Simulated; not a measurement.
Species: Er II. Configuration: [Xe] 4f12 7s1 (not the ground configuration). All-electron calculation, Dirac Kohn-Sham, PBE, spin-unpolarised, spherical densities, point nucleus; open shells fill j = l - 1/2 first. Program: a radial shooting solver on a logarithmic mesh with Libxc functionals.

Normalised radial functions P(r) = r R(r) (large component), r in bohr:

```
   r/bohr * 4d5/2, o 5s1/2 (the largest magnitude, 1.45, reaches the edge; | marks zero, & curves that meet)
 0.002343                             * o
  0.00275                             * o
 0.003253                             * o
 0.003817                             * o
 0.004515                             *  o
 0.005299                             *  o
 0.006268                             *  o
 0.007356                             *  o
 0.008701                             *  o
  0.01021                             *  o
  0.01208                             *  o
  0.01418                             *  o
  0.01677                             * o
  0.01968                             |&
  0.02328                             o*
  0.02754                            o|*
  0.03231                           o | *
  0.03822                          o  |  *
  0.04486                         o   |   *
  0.05306                        o    |     *
  0.06227                        o    |       *
  0.07366                         o   |         *
  0.08644                           o |           *
   0.1023                             |o            *
     0.12                             |   o          *
    0.142                             |     o        *
   0.1666                             |      o      *
   0.1971                             |     o  *
   0.2312                             |  &
   0.2735                        *  o |
    0.321                *     o      |
   0.3797        *          o         |
   0.4456   *               o         |
   0.5271  *                    o     |
   0.6186    *                        |o
   0.7318        *                    |        o
   0.8657              *              |               o
    1.016                   *         |                  o
    1.202                       *     |                  o
     1.41                          *  |                o
    1.668                            *|            o
    1.958                             *       o
    2.316                             *    o
    2.718                             * o
    3.215                             *o
    3.772                             &
    4.463                             &
    5.237                             &
    6.195                             &
     7.27                             &
      8.6                             &
    10.09                             &
    11.94                             &
    14.01                             &
    16.57                             &
    19.45                             &
    23.01                             &
```

4d5/2: eigenvalue -171.88 eV, 1 radial node at r = 0.247 bohr, <r> = 0.589 bohr, 90 % of the charge inside 0.886 bohr. 5s1/2: eigenvalue -61.995 eV, 4 radial nodes at r = 0.0246, 0.0976, 0.255, 0.603 bohr, <r> = 1.25 bohr, 90 % of the charge inside 1.81 bohr.

Run time: the run behind this took 0.31 s of wall time on one thread (processor not recorded).
